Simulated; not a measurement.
The numbers below are computed, except where a source is named.
Sg2+, 104 electrons, occupied as [Rn] 5f14 6d3 7s1. Code: a radial shooting solver on a logarithmic mesh with Libxc functionals. Model: Dirac Kohn-Sham, PBE, spin-unpolarised, spherical densities, point nucleus; open shells are shared between the two j in proportion to 2j + 1.

Unscreened Slater integrals over Kohn-Sham orbitals (cm^-1). Large and small components are both included. Empty in this configuration: 7p1/2.

F0(6d5/2,6d5/2): 93708
F2(6d5/2,6d5/2): 49664
F4(6d5/2,6d5/2): 33003
F0(6d5/2,6d3/2): 96458
F2(6d5/2,6d3/2): 50979
G2(6d5/2,6d3/2): 50781
G4(6d5/2,6d3/2): 33778
F0(6d5/2,7s1/2): 81243
G2(6d5/2,7s1/2): 32386
F0(6d5/2,5f7/2): 117840
F2(6d5/2,5f7/2): 33803
F4(6d5/2,5f7/2): 16711
G1(6d5/2,5f7/2): 13625
G3(6d5/2,5f7/2): 11325
G5(6d5/2,5f7/2): 8857.2
F0(6d5/2,7p1/2): 72152
G3(6d5/2,7p1/2): 18790
F0(6d3/2,6d3/2): 99521
F2(6d3/2,6d3/2): 52761
F0(6d3/2,7s1/2): 82750
G2(6d3/2,7s1/2): 29719
F0(6d3/2,5f7/2): 124300
F2(6d3/2,5f7/2): 38034
G3(6d3/2,5f7/2): 13746
G5(6d3/2,5f7/2): 10658
F0(6d3/2,7p1/2): 73136
G1(6d3/2,7p1/2): 23376
F0(7s1/2,7s1/2): 74213
F0(7s1/2,5f7/2): 93966
G3(7s1/2,5f7/2): 4722.5
F0(7s1/2,7p1/2): 67614
G1(7s1/2,7p1/2): 44939
F0(5f7/2,5f7/2): 227240
F2(5f7/2,5f7/2): 114200
F4(5f7/2,5f7/2): 75328
F6(5f7/2,5f7/2): 55638
F0(5f7/2,7p1/2): 80578
G4(5f7/2,7p1/2): 3173.5
F0(7p1/2,7p1/2): 62842

Timing: the calculation behind this took 0.33 s of wall time on one thread (processor not recorded).
